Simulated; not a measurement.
A set of 12 reactions (ligand exchange), with CCSD(T)/CBS values in kJ/mol:

```json
{"reaction": "`CB(Cl)B[SiH3]` + `NBF` → `FBN[SiH3]` + `BB(C)Cl`", "ΔE": "-46.9"}
{"reaction": "`[CH3][InH][CH2]Br` + `O[SiH3]` → `[CH3][InH][O][SiH3]` + `CBr`", "ΔE": "-80.3"}
{"reaction": "`[Cl][In]([Cl])[CH]1BO1` + H₂S → `[SH][In]([Cl])[Cl]` + `B1CO1`", "ΔE": "-99.4"}
{"reaction": "`S[SiH2][GaH2]` + `CCN` → `CC[NH][GaH2]` + `[SiH3]S`", "ΔE": "-45.9"}
{"reaction": "`N#C[Si](F)(Cl)Cl` + H₂S → `F[Si](S)(Cl)Cl` + `C#N`", "ΔE": "-35.0"}
{"reaction": "`O[SiH2]N[SiH2][SiH3]` + `N[SiH2]S` → `N[SiH2]S[SiH3]` + `O[SiH2]N[SiH3]`", "ΔE": "-65.1"}
{"reaction": "`NB(Cl)O[SiH3]` + NH₃ → `NB(N)O[SiH3]` + HCl", "ΔE": "2.9"}
{"reaction": "`C[O][Zn][F]` + CH₃OH → `C[O][Zn][O]C` + H–F", "ΔE": "39.1"}
{"reaction": "`C[O][InH][CH3]` + CH₃OH → `C[O][InH][O]C` + CH₄", "ΔE": "-48.8"}
{"reaction": "`C[CH2][AlH][CH3]` + `C=N` → `C=[N][AlH][CH2]C` + CH₄", "ΔE": "-85.9"}
{"reaction": "`CSBO[SiH3]` + H–F → `FBO[SiH3]` + CH₃SH", "ΔE": "-70.5"}
{"reaction": "`C[N](C)[Ge][Cl]` + CH₃SH → `C[S][Ge][Cl]` + `CNC`", "ΔE": "-11.0"}
```

Computed with an electronic-structure code on PBE0-D4/def2-TZVP structures; ΔE is electronic, products minus reactants. CCSD(T)/CBS is the MP2 limit (def2-TZVPP, def2-QZVPP) plus CCSD(T) − MP2 in def2-TZVPP, frozen cores. This one scheme is used for every species. DFT in def2-TZVPP. B3LYP here is the variant with VWN-RPA as its local correlation; programs differ in this. Elements past krypton have def2 core potentials. For Br, Ga, Ge, In outer-core shells are correlated without core-valence functions, which leaves a few kJ/mol of doubt a bond. Scalar relativity is left out up to krypton. Each species was taken in one conformer, which may not be the lowest. Close contacts that the SMILES don't draw, and that count in the energies: Br···In 3.07 Å in `[CH3][InH][CH2]Br`.

(1) Give the mean, mean absolute and largest difference (level minus CCSD(T)/CBS, kJ/mol) for: PBE-D4, r2SCAN-D4, B3LYP-D4, ωB97X-V, B2PLYP, PBE, r2SCAN, PBE0, SCS-MP2/def2-TZVPP, CCSD/def2-TZVPP, CCSD(T)/def2-TZVPP, HF/def2-QZVPP, SCS-MP2/def2-QZVPP, CCSD/CBS(def2). (Best estimate.)

The largest T1 diagnostic in the set is 0.017, for `C[O][Zn][F]` (customary mark 0.02).

CCSD(T)/CBS is a level of theory with its own doubt, and the functionals carry their triple-zeta basis error, so these figures describe this set and don't rank the functionals.

## Answers

(1) Computed: 
| level | mean | mean absolute | largest |
| --- | --- | --- | --- |
| PBE-D4 | 4.2 | 7.3 | 22.1 |
| r2SCAN-D4 | -0.5 | 4.3 | 9.3 |
| B3LYP-D4 | -1.6 | 4.4 | -9.2 |
| ωB97X-V | -0.3 | 2.7 | -9.8 |
| B2PLYP | -2.8 | 3.9 | -13.2 |
| PBE | 3.7 | 6.7 | 21.3 |
| r2SCAN | -0.7 | 4.6 | 8.8 |
| PBE0 | 2.4 | 6.2 | 16.5 |
| SCS-MP2/def2-TZVPP | -2.5 | 5.1 | -9.2 |
| CCSD/def2-TZVPP | -0.1 | 3.1 | -11.2 |
| CCSD(T)/def2-TZVPP | 0.7 | 2.6 | 5.4 |
| HF/def2-QZVPP | -8.5 | 13.0 | -39.3 |
| SCS-MP2/def2-QZVPP | -2.9 | 4.7 | -10.1 |
| CCSD/CBS(def2) | -0.8 | 1.8 | -6.2 |

Wall times of runs on species here (2 to 14 atoms): PBE-D4/def2-TZVPP single point (43 runs), 0.2 to 8.5 s each on 2 to 4 threads, plus one NVIDIA H100 GPU for one of the runs; r2SCAN-D4/def2-TZVPP single point (43 runs), 0.45 to 43 s each on 2 to 4 threads, plus one NVIDIA H100 GPU for one of the runs; MP2/def2-QZVPP single point (30 runs), 3.9 to 67 s each on 2 to 4 threads, plus one NVIDIA H100 GPU for 2 of the runs; PBE0-D4/def2-TZVP vibrational analysis (36 runs), 1.2 s to 8.3 min each on 2 to 4 threads, plus one NVIDIA H100 GPU for one of the runs. They ran on various AMD EPYC, Arm Neoverse and Intel Xeon processors (where recorded). Some hosts and some GPUs were shared with other jobs. The program was a development build.
